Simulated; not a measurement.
A nudged elastic band was laid between two geometries of BClH2O2Si (7 atoms, charge 0, multiplicity 1).

These are results of RKS B3LYP-D4/6-31G* in the program, not measurements.

```json
{"movable images": "5", "climbing image": "yes", "spring": "5.0 eV/Å²", "optimiser": "quadratic models (default)", "start path": "IDPP", "force threshold": "0.03 eV/Å", "iteration limit": "60", "end points": "relaxed"}
```

Image 0:

```xyz
7
Properties=species:S:1:pos:R:3
O -0.217 1.234 1.275
Si -0.493 0.209 0.011
O 0.498 -1.265 -0.014
B 0.894 -0.505 -1.052
Cl 2.128 -0.756 -2.257
H -0.822 1.179 2.030
H -1.927 -0.165 -0.040
```

Image 6:

```xyz
7
Properties=species:S:1:pos:R:3
O -0.716 0.985 1.423
Si -0.682 0.118 0.020
O 0.371 -1.307 -0.009
B 0.845 -0.456 -0.941
Cl 2.228 -0.584 -1.999
H 0.104 1.424 1.689
H -2.088 -0.248 -0.229
```

(1) Which bonds break or form, and what moves?

(2) Give the energies along the band, and the barrier.

(3) What is the geometry of the highest image?

(4) What are the harmonic wavenumbers there?

Results:

(1) No bond is made or broken. The dihedral H6–O1–Si2–O3 goes from -98 to 65°.

(2) It converged. The highest image is number 3 of 0 to 6, 2.0 kcal/mol above the first end and 3.3 kcal/mol above the last; the last end lies 1.2 kcal/mol below the first. A vibrational analysis at the climbing image gives one clearly imaginary mode, 344i cm⁻¹: a first-order saddle point.

```
image  path coordinate (Å)  energy (kcal/mol)  dihedral H6–O1–Si2–O3 (°)
    0                 0.00                0.0                        -98
    1                 0.28                0.4                        -76
    2                 0.56                1.4                        -52
    3                 0.84                2.0                        -24
    4                 1.14                1.1                          9
    5                 1.44               -0.6                         41
    6                 1.74               -1.2                         65
```

(3) 
```xyz
7
Properties=species:S:1:pos:R:3
O -0.610 1.298 1.163
Si -0.636 0.211 -0.081
O 0.477 -1.152 0.115
B 0.898 -0.455 -0.963
Cl 2.263 -0.713 -2.016
H -0.308 1.003 2.033
H -2.023 -0.260 -0.297
```

(4) 344i, 134, 240, 271, 401, 450, 567, 671, 758, 883, 906, 1045, 1374, 2266, 3806 cm⁻¹.

Run time: 2.9 min on 1 thread of Arm Neoverse V1 (shared host), peak memory 0.17 GiB.
